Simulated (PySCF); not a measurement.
Delta-SCF ions had no search for a lower state. Excitations are Tamm–Dancoff values on a coarser integration grid. The basis has no diffuse functions, so Rydberg states are missing or too high.

# H₁₈F₂Ge₉, SMILES `[F][GeH2][GeH2][GeH2][GeH2][GeH2][GeH2][GeH2][GeH2][GeH2][F]` (charge 0, multiplicity 1)

Method: PySCF with PBE-D3(BJ)/def2-TZVP // PBE-D3(BJ)/def2-SVP.

```
Property                                                                      Value
-------------------------------------------  --------------------------------------
HOMO                                                                       -6.27 eV
dipole moment                                                                1.47 D
HOMO–LUMO gap                                                               3.84 eV
LUMO                                                                       -2.43 eV
S1 excitation (TDA)                                                         4.25 eV
S1 oscillator strength                                                         2.26
brightest of the four lowest singlets (TDA)                                 4.25 eV
T1 excitation (TDA)                                                         3.71 eV
S1–T1 gap (TDA)                                                             0.54 eV
vertical ionisation energy (Delta-SCF)                                      7.85 eV
total energy                                                         -18900.7545 Ha
cost                                         about 50 core-minutes (a rough figure)
```

```xyz
29

F      8.4205    -0.9469     0.5618
Ge     6.7178    -1.2335     0.1698
Ge     5.5197     0.8860     0.3129
Ge     3.1640     0.5781    -0.2628
Ge     1.8811     2.6448    -0.0388
Ge    -0.4521     2.2914    -0.6720
Ge    -1.8326     4.2921    -0.4259
Ge    -4.1272     3.8588    -1.1432
Ge    -5.5578     5.8251    -0.8944
Ge    -7.8107     5.3519    -1.7001
F     -8.8069     6.7975    -1.4705
H      6.7059    -1.8324    -1.2652
H      6.2115    -2.2759     1.2065
H      6.1615     1.9107    -0.6612
H      5.6328     1.4462     1.7566
H      2.5475    -0.5103     0.6617
H      3.0587     0.0587    -1.7251
H      1.9608     3.1388     1.4331
H      2.5099     3.7432    -0.9416
H     -0.5071     1.8161    -2.1520
H     -1.0495     1.1535     0.2042
H     -1.8343     4.7509     1.0595
H     -1.2410     5.4499    -1.2783
H     -4.1229     3.4125    -2.6332
H     -4.7184     2.6865    -0.3092
H     -5.6190     6.2357     0.6017
H     -4.9588     7.0082    -1.7022
H     -7.8478     5.0467    -3.2243
H     -8.5094     4.2205    -0.8941
```
